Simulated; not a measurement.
Reactions of ClFH3OScSi, SMILES `[F][Sc]([Cl])[O][SiH3]`.

Gas-phase electronic energies from the program, PBE0-D4/def2-TZVP geometries. CCSD(T)/CBS adds triple-zeta CCSD(T) − MP2 to the extrapolated MP2 energy (def2 sets, frozen cores). This one scheme is used for every species. Functionals use def2-TZVPP. For Sc outer-core shells are correlated without core-valence functions, which leaves a few kJ/mol of doubt a bond. Scalar relativity is left out up to krypton. One conformer a species, not always the lowest.

```
                                                                            reaction  CCSD(T)/CBS(def2) (kJ/mol)
                    `[F][Sc]([Cl])[O][SiH3]` + HCl → `[SiH3][O][Sc]([Cl])[Cl]` + H–F                           3
                    `[F][Sc]([Cl])[O][SiH3]` + H₂O → `[OH][Sc]([F])[Cl]` + `O[SiH3]`                          29
                           `[F][Sc]([Cl])[O][SiH3]` → `[OH][Sc]([F])[Cl]` + `[SiH2]`                         347
          `[F][Sc]([Cl])[O][SiH3]` + `O[SiH3]` → `[F][Sc]([O][SiH3])[O][SiH3]` + HCl                          15
                   `[F][Sc]([Cl])[O][SiH3]` + CH₄ → `[CH3][Sc]([F])[Cl]` + `O[SiH3]`                         226
                  `[F][Sc]([Cl])[O][SiH3]` + CH₃OH → `C[O][Sc]([Cl])[O][SiH3]` + H–F                          31
                   `[F][Sc]([Cl])[O][SiH3]` + CH₄ → `[CH3][Sc]([Cl])[O][SiH3]` + H–F                           ?
`[F][Sc]([Cl])[O][SiH3]` + `CN[SiH2]Cl` → `CN([SiH3])[SiH2]Cl` + `[OH][Sc]([F])[Cl]`                          59
    `[F][Sc]([Cl])[O][SiH3]` + `N=C=C(O)F` → `OC(F)=C=N[SiH3]` + `[OH][Sc]([F])[Cl]`                           ?
                     `[F][Sc]([Cl])[O][SiH3]` + H–F → `[F][Sc]([F])[Cl]` + `O[SiH3]`                           ?
```

Problem. Fill in the missing values. (An estimate is asked.)

Solution. The program gave: `[F][Sc]([Cl])[O][SiH3]` + CH₄ → `[CH3][Sc]([Cl])[O][SiH3]` + H–F: +240.8 kJ/mol; `[F][Sc]([Cl])[O][SiH3]` + `N=C=C(O)F` → `OC(F)=C=N[SiH3]` + `[OH][Sc]([F])[Cl]`: +62.1 kJ/mol; `[F][Sc]([Cl])[O][SiH3]` + H–F → `[F][Sc]([F])[Cl]` + `O[SiH3]`: -12.5 kJ/mol.

Largest T1 diagnostic: 0.016, for `[F][Sc]([F])[Cl]`.

Wall times of runs on species here (2 to 13 atoms): PBE0-D4/def2-TZVPP single point (19 runs), 0.15 to 13 s each on 2 to 4 threads, plus one NVIDIA H100 GPU for 2 of the runs; CCSD(T)/def2-TZVPP single point (19 runs), 0.25 s to 4.6 min each on 2 to 4 threads, plus one NVIDIA H100 GPU for 4 of the runs; PBE0-D4/def2-TZVP relaxation (19 runs), 0.65 to 66 s each on 2 to 4 threads, plus one NVIDIA H100 GPU for 4 of the runs; PBE0-D4/def2-TZVP vibrational analysis (18 runs), 0.8 s to 2.9 min each on 2 to 4 threads, plus one NVIDIA H100 GPU for 4 of the runs. They ran on various AMD EPYC and Arm Neoverse processors (where recorded). Some hosts and some GPUs were shared, and the program was a development build.
